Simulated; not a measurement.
Reactions of `CC=C(F)SC`.

Computed with an electronic-structure code on PBE0-D4/def2-TZVP structures; ΔE is electronic, products minus reactants. CCSD(T)/CBS adds triple-zeta CCSD(T) − MP2 to the extrapolated MP2 energy (def2 sets, frozen cores). This one scheme is used for every species. Double bonds are as drawn, so ΔE can hold a change between cis and trans. Functionals use def2-TZVPP. Each species was taken in one conformer, which may not be the lowest.

| reaction | HF/CBS(def2) (kcal/mol) | ωB97X-V (kcal/mol) | CCSD(T)/CBS(def2) (kcal/mol) |
| --- | --- | --- | --- |
| `C/C=C(\F)SC` + `N[SiH2]CCl` → `CN[SiH2]CCl` + `C=C(F)SC` | 11.2 | 11.5 | 12.2 |
| `C/C=C(\F)SC` + CH₃OH → `C/C=C(\F)OC` + CH₃SH | -2.4 | 0.4 | 2.6 |
| `C/C=C(\F)SC` + `CF` → `C/C=C(\F)CF` + CH₃SH | -5.5 | -2.7 | -1.9 |
| `C/C=C(\F)SC` + `O[Si]S` → `CS[Si]O` + `C=C(F)SC` | 3.6 | 3.0 | 2.8 |

Largest T1 diagnostic: 0.015, for `O[Si]S`.

Wall times of runs on species here: PBE0-D4/def2-TZVP vibrational analysis (7 runs), 7.5 s to 4.8 min each. They ran on 2 to 4 threads of Intel Xeon 6975P-C or Intel Xeon Platinum 8488C (where recorded). Some shared hosts; development build.
